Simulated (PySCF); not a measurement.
Order these species by their calculated properties.

Species are written as SMILES; each is one conformer at its optimised geometry, gas phase, non-relativistic unless stated; the electronic structure was computed with PySCF and density fitting.

The conformers computed, where there is a choice (atom-mapped SMILES and torsion angles):
- `[CH2:1]=[N:2]/[CH:3]=[CH:4]/[Cl:5]`: C1–N2–C3–C4 48°
- `[O:1]=[PH:2]([C:3]([F:4])=[C:5]([F:6])[F:7])[C:8]([F:9])=[C:10]([F:11])[F:12]`: O1–P2–C3–F4 116°, O1–P2–C8–F9 130°
- `[CH3:1]/[C:2](=[CH:3]\[C:4]([F:5])([F:6])[F:7])[SiH:8]([NH2:9])[NH2:10]`: C2–C3–C4–F5 -61°, C1–C2–Si8–N9 -141°, H–N9–Si8–C2 50°, H–N9–Si8–C2 -173°, H–N10–Si8–C2 73°, H–N10–Si8–C2 -65°
- `[CH2:1]=[C:2]([CH3:3])[P@@H+:4]([CH3:5])[c:6]1[cH:7][cH:8][cH:9][s:10]1`: C1–C2–P4–C5 -6°, C2–P4–C6–C7 -49°
- `[CH3:1][Si:2]([CH3:3])([CH3:4])[c:5]1[cH:6][cH:7][n:8][n:9][cH:10]1`: C1–Si2–C5–C6 -120°
- `[CH3:1][C:2]([CH3:3])([CH3:4])[Si@H:5]1[CH2:6][C:7]([C:8]#[N:9])=[N:10]1`: C1–C2–Si5–C6 -159°
- `[CH2:1]=[CH:2][CH2:3][n:4]1[n:5][cH:6][c:7]([CH:8]2[CH2:9][CH2:10]2)[n:11]1`: C1–C2–C3–N4 -122°, C2–C3–N4–N5 90°, C6–C7–C8–C9 30°
- `[CH2:1]=[CH:2]/[C:3]([CH3:4])=[N:5]/[C@@H:6]([SiH3:7])[CH2:8][C:9]#[N:10]`: C1–C2–C3–C4 -2°, C3–N5–C6–Si7 89°, N5–C6–C8–C9 180°

The conformers of `CO[C@@H]1C[Si@@](C)(P)O[SiH2]1`, `FC(F)(F)C1=C[P@@H](=S)CC1` and `FC(F)(F)CN1CCN[SiH2]1` aren't listed.

Question: Rank by HOMO–LUMO gap, lowest first (PBE0/pcSseg-1 at GFN2-xTB geometries).
A. `CO[C@@H]1C[Si@@](C)(P)O[SiH2]1`
B. `N(=C)/C=C/Cl`
C. `FC(F)(F)C1=C[P@@H](=S)CC1`
D. `O=[PH](C(F)=C(F)F)C(F)=C(F)F`
E. `C/C(=C\C(F)(F)F)[SiH](N)N`
F. `O=[S@@]1CCc2ccccc21`
G. `CC(C)(Cl)Cl`
H. `C=C(C)[P@@H+](C)c1cccs1`

Answer: C (5.30 eV), B (5.44 eV), F (5.70 eV), H (5.97 eV), E (6.50 eV), D (6.84 eV), A (7.45 eV), G (8.63 eV).

Q: Give the two extremes of that set in kcal/mol.

A: `FC(F)(F)C1=C[P@@H](=S)CC1`: 122 kcal/mol; `CC(C)(Cl)Cl`: 199 kcal/mol.

Question: Rank by HOMO energy, lowest first (PBE0/pcSseg-1 at GFN2-xTB geometries).
A. `CO[C@@H]1C[Si@@](C)(P)O[SiH2]1`
B. `CC(C)(Cl)Cl`
C. `FC(F)(F)CN1CCN[SiH2]1`
D. `O=[PH](C(F)=C(F)F)C(F)=C(F)F`
E. `C/C(=C\C(F)(F)F)[SiH](N)N`
F. `C=N/C=C/Cl`

Answer: B (-8.46 eV), D (-8.17 eV), E (-7.40 eV), A (-7.02 eV), F (-6.81 eV), C (-6.60 eV).

Q: By how much do the two ends of that ranking differ?

A: By 1.86 eV, between `FC(F)(F)CN1CCN[SiH2]1` and `CC(C)(Cl)Cl`.

Question: Rank by smallest rotational constant, highest first (GFN2-xTB).
A. `C/C(=C\C(F)(F)F)[SiH](N)N`
B. `O=[PH](C(F)=C(F)F)C(F)=C(F)F`
C. `CC(Cl)(C)Cl`
D. `C=C(C)[P@@H+](C)c1cccs1`
E. `C=C=CCl`

Answer: E (2.696 GHz), C (2.171 GHz), D (0.589 GHz), A (0.534 GHz), B (0.444 GHz).

Question: Rank by dipole moment, lowest first (PBE0/pcSseg-1 at GFN2-xTB geometries).
A. `C=CCn1ncc(C2CC2)n1`
B. `O=[S@@]1CCC2=CC=CC=C21`
C. `C=C/C(C)=N/[C@@H]([SiH3])CC#N`
D. `C=C=CCl`
E. `CC(C)(C)[Si@H]1CC(C#N)=N1`
F. `C/C(=C\C(F)(F)F)[SiH](N)N`
G. `c1nncc(c1)[Si](C)(C)C`

Answer: A (0.37 D), D (1.82 D), F (3.02 D), B (4.06 D), C (4.49 D), G (4.87 D), E (5.39 D).

Cost: 14 timed runs behind this (PBE0/pcSseg-1 NMR shielding; inputs of 7 to 22 atoms) took 7.1 s to 3.5 min of wall time each (median 56 s), on one thread of various Arm Neoverse and Intel Xeon processors (where recorded). Some hosts were shared, so the times are rough.
